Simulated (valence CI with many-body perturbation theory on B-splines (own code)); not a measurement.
## Energy levels of Ds⁷⁹⁺

Method: valence CI with perturbative core correlation (CI+MBPT): three valence electrons over a frozen Dirac-Fock core [Ar] 3d10, radial functions for each j: 11 s, 11 p, 10 d, 8 f, 5 g, 2 h, with the one-electron correlation potential Σ1 (screened to all orders), the two-electron term Σ2, the three-electron term Σ3, Breit, model QED; selected single and double excitations, second order for the rest, scaled by the run's own slope (own B-spline code, finite nucleus).

The last digits are not significant, and no measured levels were compared; by estimate large intervals hold to a few tenths of a per cent, small ones and those within an open d or f shell to about a per cent.

Levels 46 to 90 of 174, with energies above the lowest level, (4s^2 4p1/2) J=1/2. "Leading %" is the weight of the configuration and term that name the level; weights of strongly mixed levels are sums over their largest components and can fall short. In the jj column 3d3/2^4 stands for four electrons in 3d with j = 3/2. Lifetimes count E1, E2, E3, M1 and M2 decay at the calculated energies, and are blank where another channel may lead or the interval is too uncertain; long ones can be off by a factor of two.

```
No.  Configuration  Term     J  E (eV)  Leading %  Lifetime  Second component                 Leading jj
 46         4s4p4d   ⁴F°   9/2  2351.2        100    210 ps                       4s 4p3/2 4d5/2 (100 %)
 47         4s4p4d   ²D°   5/2  2370.6         45    159 fs   40 % 4s4p4d ⁴P°     4s 4p3/2 4d5/2 (100 %)
 48         4s4p4d   ²F°   7/2  2378.9         50    210 fs   37 % 4s4p4d ⁴D°      4s 4p3/2 4d5/2 (99 %)
 49         4s4p4d   ²D°   3/2  2381.7         45    190 fs   35 % 4s4p4d ²P°      4s 4p3/2 4d5/2 (98 %)
 50         4s4p4d   ²F°   7/2  2392.3         64   37.5 fs   28 % 4s4p4d ⁴D°     4s 4p3/2 4d5/2 (100 %)
 51         4s4p4d   ²P°   1/2  2400.4         82    304 fs    9 % 4s4p4d ⁴D°      4s 4p3/2 4d5/2 (98 %)
 52         4s4p4d   ²P°   3/2  2406.9         72   36.2 fs   11 % 4s4p4d ⁴P°      4s 4p3/2 4d5/2 (99 %)
 53          4p²4d    ²F   5/2  2411.4         48   65.2 fs     40 % 4p²4d ⁴F   4p1/2 4p3/2 4d3/2 (97 %)
 54         4s4p4d   ²D°   5/2  2412.1         60   36.1 fs   23 % 4s4p4d ²F°      4s 4p3/2 4d5/2 (98 %)
 55          4p²4d    ⁴F   3/2  2415.6         42   47.6 fs     25 % 4p²4d ⁴D   4p1/2 4p3/2 4d3/2 (99 %)
 56          4p²4d    ⁴D   1/2  2416.3         80   47.0 fs     16 % 4p²4d ²P  4p1/2 4p3/2 4d3/2 (100 %)
 57          4p²4d    ²G   7/2  2423.1         56   48.6 fs     25 % 4p²4d ²F   4p1/2 4p3/2 4d3/2 (99 %)
 58          4p²4d    ²D   3/2  2445.7         41   20.2 fs     27 % 4p²4d ²P   4p1/2 4p3/2 4d3/2 (96 %)
 59          4p²4d    ²D   5/2  2447.1         37   21.6 fs     17 % 4p²4d ²F   4p1/2 4p3/2 4d3/2 (96 %)
 60          4p²4d    ²P   1/2  2448.7         38   23.2 fs     33 % 4p²4d ⁴P   4p1/2 4p3/2 4d3/2 (95 %)
 61          4s4d²    ⁴F   3/2  2509.7         72   18.5 fs     23 % 4s4d² ²D          4s 4d3/2^2 (97 %)
 62          4s4d²    ⁴F   5/2  2521.8         36   16.1 fs     27 % 4s4d² ²F          4s 4d3/2^2 (93 %)
 63          4s4d²    ⁴P   1/2  2533.6         48   17.0 fs     34 % 4s4d² ²S          4s 4d3/2^2 (95 %)
 64          4p²4d    ⁴D   7/2  2572.7         49   50.7 fs     34 % 4p²4d ⁴F   4p1/2 4p3/2 4d5/2 (99 %)
 65          4p²4d    ²G   9/2  2577.9         63   78.9 fs     32 % 4p²4d ⁴F   4p1/2 4p3/2 4d5/2 (94 %)
 66          4p²4d    ²P   3/2  2584.1         50   53.7 fs     22 % 4p²4d ⁴P   4p1/2 4p3/2 4d5/2 (98 %)
 67          4p²4d    ²D   5/2  2586.3         39   56.7 fs     27 % 4p²4d ²F   4p1/2 4p3/2 4d5/2 (96 %)
 68          4p²4d    ⁴P   5/2  2601.3         45   47.7 fs     27 % 4p²4d ²D   4p1/2 4p3/2 4d5/2 (97 %)
 69          4p²4d    ²F   7/2  2602.2         64   62.0 fs     18 % 4p²4d ⁴F   4p1/2 4p3/2 4d5/2 (93 %)
 70          4p²4d    ²D   3/2  2608.9         59   52.4 fs     18 % 4p²4d ²P   4p1/2 4p3/2 4d5/2 (96 %)
 71          4p²4d    ²P   1/2  2609.2         52   66.7 fs     38 % 4p²4d ²S   4p1/2 4p3/2 4d5/2 (95 %)
 72          4s4d²    ⁴F   7/2  2655.6         39   68.6 fs    17 % 4s4p4f ⁴F      4s 4d3/2 4d5/2 (51 %)
 73          4s4d²    ⁴F   5/2  2659.3         30   64.6 fs    23 % 4s4p4f ⁴F      4s 4d3/2 4d5/2 (54 %)
 74          4s4d²    ²G   9/2  2661.2         33   60.2 fs    26 % 4s4p4f ⁴G      4s 4p3/2 4f5/2 (53 %)
 75          4s4d²    ⁴P   3/2  2667.0         43   58.2 fs    20 % 4s4p4f ⁴D      4s 4d3/2 4d5/2 (60 %)
 76          4s4d²    ⁴P   3/2  2673.4         43   69.1 fs    35 % 4s4p4f ⁴D      4s 4p3/2 4f5/2 (53 %)
 77          4s4d²    ²G   7/2  2674.0         35   33.2 fs     20 % 4s4d² ²F      4s 4d3/2 4d5/2 (69 %)
 78         4s4p4f    ⁴D   1/2  2674.6        100    617 fs                       4s 4p3/2 4f5/2 (100 %)
 79         4s4p4f    ⁴F   5/2  2674.7         24   62.2 fs     21 % 4s4d² ⁴P      4s 4p3/2 4f5/2 (51 %)
 80          4s4d²    ⁴F   7/2  2676.2         30   61.5 fs    25 % 4s4p4f ⁴F      4s 4p3/2 4f5/2 (55 %)
 81          4s4d²    ²F   5/2  2682.1         46   31.5 fs     14 % 4s4d² ⁴P      4s 4d3/2 4d5/2 (74 %)
 82          4s4d²    ²P   3/2  2689.0         39   32.9 fs     21 % 4s4d² ²D      4s 4d3/2 4d5/2 (78 %)
 83          4s4d²    ²G   9/2  2692.5         36   56.1 fs    24 % 4s4p4f ⁴G      4s 4d3/2 4d5/2 (48 %)
 84          4p4d²   ⁴G°   5/2  2693.0         50    120 fs    37 % 4p4d² ²F°      4p1/2 4d3/2^2 (100 %)
 85          4s4d²    ²P   1/2  2694.5         64   27.8 fs     30 % 4s4d² ⁴P      4s 4d3/2 4d5/2 (94 %)
 86         4s4p4f    ²F   5/2  2698.0         50   34.3 fs    14 % 4s4p4f ⁴D      4s 4p3/2 4f5/2 (76 %)
 87         4s4p4f    ²D   3/2  2704.9         63   32.8 fs    17 % 4s4p4f ⁴F      4s 4p3/2 4f5/2 (89 %)
 88         4s4p4f    ²G   7/2  2711.4         38   38.5 fs     20 % 4s4d² ²G      4s 4p3/2 4f5/2 (61 %)
 89         4s4p4f    ⁴G  11/2  2715.8        100   1.30 ps                       4s 4p3/2 4f7/2 (100 %)
 90         4s4p4f    ⁴F   9/2  2722.1         48    486 fs    40 % 4s4p4f ²G      4s 4p3/2 4f7/2 (85 %)
```

Where two levels of one J and parity lie close, their mixing, g and order are uncertain.

The run behind this took 1.8 min on one thread of Arm Neoverse V1. The host was shared, so the time is rough.
